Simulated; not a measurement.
Species: Tc38+. Configuration: [He] 2s2 2p1.

Calculated with a radial shooting solver on a logarithmic mesh with Libxc functionals: scalar-relativistic Kohn-Sham, B86b exchange with PBE correlation, spin-polarised, spherical densities, finite nucleus; open shells are filled with parallel spins first (spin-orbit coupling, left out, can overturn this in heavy ions); Fermi nuclear charge, rms radius 4.4112 fm.

Energy parts (eV):
| part | energy |
|---|---|
| total | -68202.726 |
| kinetic | 71424.415 |
| electron-nucleus | -142347.560 |
| Hartree | 3855.900 |
| exchange-correlation | -1135.480 |

Orbitals (lengths in bohr, moments of r in powers of bohr; <r^-3> diverges for s and p1/2; r(max) is where P^2 peaks):
orbital  occ.  eigenvalue (eV)   r(max)      <r^4>  <1/r>  <r^-3>
1s up       1        -24036.26  0.02225  6.361e-06  44.83       -
1s down     1        -24024.49  0.02224  6.348e-06  44.85       -
2s up       1        -5611.544   0.1215  0.0008964  10.78       -
2s down     1        -5590.243   0.1216  0.0009032  10.76       -
2p up       1        -5397.456  0.09581  0.0005902  10.44    3221
2p down     0        -5372.162  0.09597  0.0005960  10.42    3212

The highest occupied level is 2p up at -5397.5 eV. Spin moment in Bohr magnetons: 1.

Time and hardware: the calculation behind this took 0.05 s of wall time on one thread (processor not recorded).
